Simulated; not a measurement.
Values are calculated unless marked as measured or tabulated.
Problem. Code: a radial shooting solver on a logarithmic mesh with Libxc functionals. Model: scalar-relativistic Kohn-Sham, exchange-only LDA, spin-unpolarised, spherical densities, finite nucleus; Fermi nuclear charge, rms radius of each element as measured or else 0.836 A^(1/3) + 0.57 fm. Response by self-consistent Sternheimer equations with the Hartree and adiabatic exchange-only LDA kernel, the relativistic mass of each level held fixed and spin-orbit coupling left out. For heavy and open-shell atoms this level of theory can miss by tens of per cent. Rank Lu, Cl+, Sc2+, U, Tb, As (NIST ground configurations) by static dipole polarisability, largest first.

Solution. Lu 205.7, U 172.4, Tb 166.4, As 40.86, Cl+ 9.254, Sc2+ 5.620 bohr^3.

Time and hardware: 6 timed runs behind this took 0.21 to 1.5 s of wall time each (median 0.57 s), on one thread (processor not recorded).
